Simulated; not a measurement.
Values are calculated unless marked as measured or tabulated.
Mn2+, configuration [Ne] 3p6 3d5 4d2 (not the ground configuration). Level of theory: non-relativistic Kohn-Sham, r2SCAN, spin-unpolarised, spherical densities, point nucleus; meta-GGA in the generalised Kohn-Sham scheme (a radial shooting solver on a logarithmic mesh with Libxc functionals).

Unscreened Slater integrals over Kohn-Sham orbitals (eV). Empty in this configuration: 3s.

| integral | value |
|---|---|
| F0(4d,4d) | 6.7729 |
| F2(4d,4d) | 3.5820 |
| F4(4d,4d) | 2.3989 |
| F0(4d,3d) | 8.9551 |
| F2(4d,3d) | 1.5854 |
| F4(4d,3d) | 0.68219 |
| G0(4d,3d) | 0.58282 |
| G2(4d,3d) | 0.61078 |
| G4(4d,3d) | 0.44832 |
| F0(4d,3p) | 9.0158 |
| F2(4d,3p) | 1.4135 |
| G1(4d,3p) | 0.54408 |
| G3(4d,3p) | 0.42902 |
| F0(4d,2p) | 9.6619 |
| F2(4d,2p) | 0.59020 |
| G1(4d,2p) | 0.44785 |
| G3(4d,2p) | 0.25604 |
| F0(4d,3s) | 9.0444 |
| G2(4d,3s) | 0.49330 |
| F0(3d,3d) | 25.809 |
| F2(3d,3d) | 12.333 |
| F4(3d,3d) | 7.7553 |
| F0(3d,3p) | 26.835 |
| F2(3d,3p) | 12.991 |
| G1(3d,3p) | 15.990 |
| G3(3d,3p) | 9.8311 |
| F0(3d,2p) | 35.177 |
| F2(3d,2p) | 6.9921 |
| G1(3d,2p) | 5.2148 |
| G3(3d,2p) | 2.9597 |
| F0(3d,3s) | 27.301 |
| G2(3d,3s) | 12.256 |
| F0(3p,3p) | 28.145 |
| F2(3p,3p) | 14.214 |
| F0(3p,2p) | 38.057 |
| F2(3p,2p) | 7.6374 |
| G0(3p,2p) | 2.9788 |
| G2(3p,2p) | 3.1179 |
| F0(3p,3s) | 28.635 |
| G1(3p,3s) | 19.076 |
| F0(2p,2p) | 100.31 |
| F2(2p,2p) | 47.276 |
| F0(2p,3s) | 38.702 |
| G1(2p,3s) | 3.1946 |
| F0(3s,3s) | 29.170 |

Derived for the open shells (J is the average intra-shell exchange parameter used in DFT+U). 3d: Racah B = F2/49 - 5 F4/441 = 0.1638 eV, C = 35 F4/441 = 0.6155 eV, C/B = 3.76, F4/F2 = 0.629, J = (F2 + F4)/14 = 1.435 eV. 4d: Racah B = F2/49 - 5 F4/441 = 0.04590 eV, C = 35 F4/441 = 0.1904 eV, C/B = 4.15, F4/F2 = 0.670, J = (F2 + F4)/14 = 0.4272 eV.

The run behind this needed 0.07 s of wall time on one thread (processor not recorded).
